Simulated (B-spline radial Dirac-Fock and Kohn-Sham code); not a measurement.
Method: Dirac-Fock ΔSCF + Breit + QED. Computed with a radial atomic solver. Free atoms and ions in their tabulated ground configurations, energies from the vacuum level.

Question: Order these levels by binding energy, lowest first.
A. Pr⁴⁺ 4p3/2
B. W²⁺ 4d5/2
C. No⁵⁺ 5d5/2
D. Sc⁷⁺ 3p
E. Cf⁶⁺ 5d3/2
F. Fr⁴⁺ 5p3/2

Answer: D (155.8 eV), F (193.8 eV), C (227.5 eV), E (234.3 eV), B (272.8 eV), A (285.7 eV).
